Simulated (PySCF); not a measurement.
**Radial density of U(51+) (uranium, charge +51)**

UHF, [Kr] 4d5, high-spin 6S determinant. Computed with PySCF 2.14 in an uncontracted even-tempered set (18 s from 6.6 bohr⁻², ratio 2.5; 14 p from 8.6 bohr⁻², ratio 2.5; 8 d from 8.6 bohr⁻², ratio 2.5; 4 f from 39 bohr⁻², ratio 2.7; 3 g from 58 bohr⁻², ratio 2.7), with scalar relativity by spin-free X2C-1e.

| r (bohr) | 4πr²ρ (e/bohr) | 4πr²(ρα − ρβ) |
| --- | --- | --- |
| 0.0132 | 122.6 | 0.0173 |
| 0.0223 | 126.6 | 0.2004 |
| 0.0375 | 178.0 | 1.5690 |
| 0.0630 | 145.6 | 6.5768 |
| 0.106 | 161.6 | 7.2563 |
| 0.178 | 90.53 | 1.1654 |
| 0.300 | 63.94 | 21.7478 |
| 0.505 | 8.494 | 3.3730 |
| 0.849 | 0.02397 | 0.0131 |

Densities and radii are taken from the X2C orbitals without a picture-change correction, which distorts them close to the nucleus.

Spin-orbit coupling, which splits the p, d and f shells strongly at this Z, is absent. Spin-orbit coupling is strong in this species (close to jj coupling), so the high-spin LS determinant is a model state, not a physical level.
